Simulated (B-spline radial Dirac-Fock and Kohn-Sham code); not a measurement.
## Compton profile of Ds⁷⁵⁺

System: Ds⁷⁵⁺, configuration [Ar] 3d10 4s2 4p5 (predicted ground configuration).

Level of theory: the impulse approximation on Dirac-Fock densities; a radial finite-basis atomic code. pz is in atomic units of momentum; subshell profiles are per electron, for a selection of subshells; open shells are spread over both j values by their weights.

```
 pz   J total   J 3d3/2   J 3d5/2   J 4p3/2
  0    0.9594    0.0187    0.0196    0.0516
0.6    0.9574    0.0187    0.0196    0.0516
0.8    0.9558    0.0187    0.0196    0.0515
  1    0.9538    0.0187    0.0196    0.0515
1.2    0.9514    0.0187    0.0196    0.0515
1.4    0.9485    0.0187    0.0196    0.0515
1.6    0.9451    0.0187    0.0196    0.0514
1.8    0.9413    0.0187    0.0196    0.0513
  2    0.9371    0.0187    0.0196    0.0512
2.5    0.9245    0.0187    0.0196    0.0508
  3    0.9091    0.0187    0.0196    0.0501
  4    0.8706    0.0187    0.0196    0.0476
  5    0.8233    0.0187    0.0196    0.0435
  7    0.7149    0.0187    0.0195    0.0312
 10    0.5677    0.0184    0.0192    0.0135
 15    0.4177    0.0166    0.0170   0.00576
 20    0.3035    0.0131    0.0130   0.00489
 30    0.1465   0.00586   0.00536  0.000886
 40   0.07879   0.00211   0.00177  0.000453
 60   0.02902  0.000270  0.000191  0.000272
100  0.007757  9.83e-06  5.03e-06  3.23e-05
```

J(0) = 0.9594. The 4p3/2 subshell gives the largest part, 18 %.

Mean momentum ⟨p⟩ by subshell (a.u.): 1s1/2 167, 2s1/2 59.0, 2p1/2 75.2, 2p3/2 51.3, 3s1/2 28.3, 3p1/2 33.4, 3p3/2 26.6, 3d3/2 31.6, 3d5/2 30.0, 4s1/2 17.1, 4p1/2 19.2, 4p3/2 16.6.

Values without a named source are computed, but for edge energies of neutral atoms, which are taken from tables.
